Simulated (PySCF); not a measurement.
**A series of related compounds**

GIAO PBE0/pcSseg-1 with x2c-TZVPall-2c (s decontracted) on the heavy atoms, X2C, PBE0-D3(BJ)/def2-SVP geometries, gas phase, PySCF. M is the heaviest atom of each compound, L the lightest kind of atom bonded to it; the spin change is spin–orbit less spin-free X2C; one conformer each, equivalent atoms averaged; a dash stands where the basis or a missing run makes a value unusable.

Known, with spin–orbit coupling:
```json
{"compound": "InH2Et", "M": "In", "σ(M), ppm": "3170", "δ(M), ppm (reference)": "812 (InCl4-)", "L": "H", "σ(L), ppm": "20.02", "spin change at L, ppm": "-4.77", "size of Vzz(M), au": "7.35"}
```

Fill in the table for: InH2(nPr); InH2(CH2SiH3); InH2(NMe2); InH2(OEt).

Results:


| compound | M | σ(M), ppm | δ(M), ppm (reference) | L | σ(L), ppm | spin change at L, ppm | size of Vzz(M), au |
| --- | --- | --- | --- | --- | --- | --- | --- |
| InH2(nPr) | In | 3166 | 815 (InCl4-) | H | 20.00 | -4.77 | 7.35 |
| InH2(CH2SiH3) | In | 3152 | 830 (InCl4-) | H | 20.16 | -4.63 | 7.14 |
| InH2(NMe2) | In | 3522 | 458 (InCl4-) | H | 22.13 | -3.56 | 5.40 |
| InH2(OEt) | In | 3632 | 348 (InCl4-) | H | 21.51 | -3.82 | 5.78 |

Time and hardware: 10 timed runs behind this (inputs of 10 to 13 atoms) needed 16 to 97 s of wall time each (median 37 s), on one thread of various AMD EPYC and Arm Neoverse processors. The hosts were shared, so the times are rough.
